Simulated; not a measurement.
Input file:

```yaml
crystal:
  periodic: [false, false, false]
  atoms:
    - { symbol: W, position_ang: [0.0, 0.0, 0.0] }
    - { symbol: Cl, position_ang: [0.0, 0.0, 2.74] }
    - { symbol: O, position_ang: [1.94, 0.0, 0.0] }
    - { symbol: H, position_ang: [2.2771, -0.9519, -0.0197] }
    - { symbol: H, position_ang: [0.0, 1.72, 0.0] }
    - { symbol: H, position_ang: [-1.72, 0.0, 0.0] }
    - { symbol: F, position_ang: [0.0, -1.85, 0.0] }
    - { symbol: H, position_ang: [0.0, 0.0, -1.72] }
    - { symbol: H, position_ang: [1.3275, 1.3829, 0.637] }
    - { symbol: H, position_ang: [1.114, 1.1605, 1.6422] }
basis:
  gaussian: { orbitals: def2-SVP }
hamiltonian:
  xc: pbe
  dispersion: d4
relax:
  f_tol: 0.15
  max_steps: 25
  restrain:
    - { distance: [0, 8], at: 2.92, k: 30.0 }
    - { distance: [9, 1], at: 2.57, k: 30.0 }
    - { distance: [0, 1], at: 2.39, k: 30.0 }
    - { distance: [9, 8], at: 0.66, k: 30.0 }
```

Command:

```bash
$ dft run input.yaml --threads 2 --pin off --max-ram 3072MiB --backend cpu --events-out ev --progress --plain --runs-dir out
```

Hardware: 2 threads of Intel(R) Xeon(R) 6975P-C (Granite Rapids), on a shared host.

Roughly how long does this run take, and how much memory?

29 s, with a peak of 0.18 GiB, for 19 ionic steps.
